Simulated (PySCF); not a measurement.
Atomic charges by several schemes

Compound: C3H8Al (charge -1).
Cartesian coordinates in Å at the PBE0-D3(BJ)/def2-SVP level; atoms count from 1:
```xyz
12
C3H8Al angstrom
C     -1.9904    0.6909    0.1403
C     -0.8681    0.3913   -0.5406
C      0.0453   -0.7408   -0.3471
Al     1.8045   -0.1935    0.5869
H     -2.3669    0.0375    0.9359
H     -2.5435    1.6164   -0.0476
H     -0.5525    1.1135   -1.3099
H     -0.4163   -1.5499    0.2462
H      0.3762   -1.1583   -1.3153
H      2.8281   -1.4806    0.4753
H      2.4335    1.1015   -0.2098
H      1.5032    0.1684    2.1588
```

Density: PBE0/pcSseg-1 (PySCF); schemes: Mulliken, IAO, Hirshfeld and ESP-fitted. The structure is a single PBE0-D3(BJ)/def2-SVP conformer in the gas phase; no vibrational or solvent corrections. The pcSseg-1 basis has no diffuse functions, a weakness for an anion.

Q: Tabulate the Mulliken, IAO, Hirshfeld and ESP-fitted charges.

A: In e; atoms taken as equivalent share a row and are averaged (×n: the atom named and its like, n in all):

```
       atom                    environment  Mulliken     IAO  Hirshfeld  ESP-fitted
         C1           terminal =CH2 carbon    -0.252  -0.419     -0.184      -0.737
         C2               alkene CH carbon    -0.205  -0.084     -0.047      -0.009
         C3                 allylic carbon    -0.510  -0.588     -0.222      -0.199
        Al4  aluminium bonded to C and 3 H    +0.577  +0.286     +0.143      +0.635
         H5               vinylic hydrogen    +0.074  +0.115     +0.013      +0.220
         H6               vinylic hydrogen    +0.068  +0.111     +0.007      +0.187
         H7               vinylic hydrogen    +0.081  +0.120     +0.026      +0.105
      H8/H9             methylene hydrogen    +0.093  +0.117     +0.009      +0.010
H10/H11/H12                  Al–H hydrogen    -0.340  -0.259     -0.251      -0.408
```

Mean size of the charges over all atoms: ESP-fitted 0.279 e, Mulliken 0.248 e, IAO 0.228 e, Hirshfeld 0.118 e. Each set sums to the total charge, -1, to within 0.001 e. The ESP scheme is a least-squares fit of atom-centred charges to the potential on four shells outside the van der Waals surface, with the total charge fixed. The IAO scheme projects the occupied orbitals on a minimal set of polarised atomic orbitals and counts the electrons in each atom's part of it.

Some averages cover members that differ in this geometry: H10/H11/H12, ESP-fitted -0.425 to -0.391; H8/H9, ESP-fitted -0.006 to +0.026 e.

Lowest charge. The schemes don't all agree: Mulliken C3 (-0.510); IAO C3 (-0.588); Hirshfeld H10/H11/H12 (-0.251); ESP-fitted C1 (-0.737).

Highest charge. All schemes agree: Mulliken Al4 (+0.577); IAO Al4 (+0.286); Hirshfeld Al4 (+0.143); ESP-fitted Al4 (+0.635).

Q: How closely do the schemes follow one another over all atoms?

A: Correlation coefficient and root-mean-square difference: Mulliken with Hirshfeld 0.93, 0.171 e; Mulliken with IAO 0.92, 0.116 e; IAO with Hirshfeld 0.90, 0.148 e; Hirshfeld with ESP-fitted 0.89, 0.243 e; Mulliken with ESP-fitted 0.84, 0.191 e; IAO with ESP-fitted 0.83, 0.202 e.

Q: Sum the charges by element, for elements with more than one atom.

A: 
| element | atoms | Mulliken | IAO | Hirshfeld | ESP-fitted |
| --- | --- | --- | --- | --- | --- |
| C | 3 | -0.966 | -1.091 | -0.454 | -0.944 |
| H | 8 | -0.611 | -0.195 | -0.689 | -0.691 |

Q: How many electrons does the Hirshfeld scheme count on Al4?

A: Z − q = 13 − (+0.143) = 12.857.

The run behind these numbers computed NMR shieldings as well. Time: 6.9 s. Hardware: one thread of an Arm Neoverse V2, shared host.
